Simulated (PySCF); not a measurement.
Compound: C4H10Ge2.
SMILES with atom numbers: `[CH3:1][C:2]#[C:3][GeH2:4][CH2:5][GeH3:6]` (hydrogens: H7, H8, H9 on C1; H10, H11 on Ge4; H12, H13 on C5; H14, H15, H16 on Ge6)

Level: PBE0/pcSseg-1 and CAM-B3LYP/def2-SVPD in PySCF, non-relativistic, on one gas-phase PBE0-D3(BJ)/def2-SVP geometry that isn't relaxed in the solvent. The solvent is an IEF-PCM continuum (van der Waals radii × 1.2). Specific hydrogen bonds and non-electrostatic terms are outside this model. Spin–orbit coupling is left out although an atom past zinc is present.

Gas phase at PBE0/pcSseg-1: HOMO -7.51 eV, LUMO 0.31 eV, dipole 1.00 D.

Task: What does the continuum do to the energy, the frontier levels and the dipole at PBE0/pcSseg-1 in methanol and acetonitrile?

Result: 
```json
{"solvent": "methanol", "ε": "32.61", "E(solvent) − E(gas) (kJ/mol)": "-12.72", "polarisation term (kJ/mol)": "-14.77", "distortion of the solute (kJ/mol)": "2.05", "HOMO (eV)": "-7.63", "LUMO (eV)": "0.29", "dipole (D)": "1.17"}
{"solvent": "acetonitrile", "ε": "35.69", "E(solvent) − E(gas) (kJ/mol)": "-12.78", "polarisation term (kJ/mol)": "-14.85", "distortion of the solute (kJ/mol)": "2.07", "HOMO (eV)": "-7.63", "LUMO (eV)": "0.29", "dipole (D)": "1.17"}
```

The polarisation term is half the interaction of the solute with the surface charges that it induces; the rest is the cost of distorting the solute's density. The sum is the electrostatic part of solvation alone. From methanol to acetonitrile the lowering changes by a factor 1.00, Onsager's factor (ε − 1)/(2ε + 1) by 1.00 and ε itself by 1.1.

Task: Which IAO charges (PBE0/pcSseg-1) respond most in acetonitrile (means over atoms taken as equivalent)?

Result: 
| atoms | environment | gas (e) | solvent (e) | change |
| --- | --- | --- | --- | --- |
| C3 | alkyne carbon | -0.355 | -0.381 | -0.026 |
| H7/H8/H9 | methyl hydrogen | +0.172 | +0.182 | +0.010 |
| H12/H13 | methylene hydrogen | +0.160 | +0.169 | +0.009 |
| C1 | propargylic carbon | -0.430 | -0.439 | -0.009 |
| C2 | alkyne carbon | -0.007 | -0.011 | -0.004 |
| Ge4 | germanium bonded to 2 C and 2 H | +0.669 | +0.666 | -0.003 |
| H14/H15/H16 | Ge–H hydrogen | -0.086 | -0.089 | -0.003 |
| Ge6 | germanium bonded to C and 3 H | +0.475 | +0.477 | +0.002 |
| C5 | sp3 carbon bound to germanium | -0.753 | -0.754 | -0.001 |
| H10/H11 | Ge–H hydrogen | -0.088 | -0.088 | 0.000 |

Task: Which Mayer bond orders change most in acetonitrile?

Result: 
```
  bond  length (Å)    gas  solvent  change
 C2–C3       1.218  2.755    2.734  -0.021
Ge4–C5       1.953  0.941    0.951  +0.010
C5–Ge6       1.958  0.919    0.928  +0.009
 C1–H8       1.101  0.923    0.915  -0.008
 C1–H7       1.101  0.925    0.918  -0.007
 C1–H9       1.101  0.925    0.918  -0.007
 C1–C2       1.452  1.171    1.178  +0.007
C5–H12       1.101  0.914    0.908  -0.006
```

Gas phase at CAM-B3LYP/def2-SVPD: HOMO -8.82 eV, LUMO 0.86 eV, dipole 0.95 D.

Task: What does the continuum do to the energy, the frontier levels and the dipole at CAM-B3LYP/def2-SVPD in acetonitrile?

Result: 
```json
{"solvent": "acetonitrile", "ε": "35.69", "E(solvent) − E(gas) (kJ/mol)": "-11.95", "polarisation term (kJ/mol)": "-13.96", "distortion of the solute (kJ/mol)": "2.01", "HOMO (eV)": "-8.89", "LUMO (eV)": "0.91", "dipole (D)": "1.13"}
```

Task: How does the static polarisability (CAM-B3LYP/def2-SVPD, frozen core, with the continuum's full static response) change?

Result: 
| medium | isotropic (au) | principal values (au) | ⟨r²⟩ of the electrons (bohr²) |
| --- | --- | --- | --- |
| gas | 110.3 | 88.8, 109.5, 132.5 | 1930.0 |
| acetonitrile | 149.7 | 127.6, 147.4, 174.1 | 1928.1 |

The isotropic value in acetonitrile is 1.36 times the gas-phase one; no cavity-field correction is applied. ⟨r²⟩ is taken about the centre of nuclear charge.

Conformer computed: `[CH3:1][C:2]#[C:3][GeH2:4][CH2:5][GeH3:6]`: C3–Ge4–C5–Ge6 -60°.

Wall time of the runs with 16 atoms in the input: PBE0/pcSseg-1 NMR shielding (3 runs), 34 to 35 s each; TDDFT CAM-B3LYP/def2-SVPD (2 runs), 63 s to 6.4 min each. They ran on one thread of Arm Neoverse V1. This isn't a like-for-like benchmark. The hosts were shared with other jobs, which can slow a run.
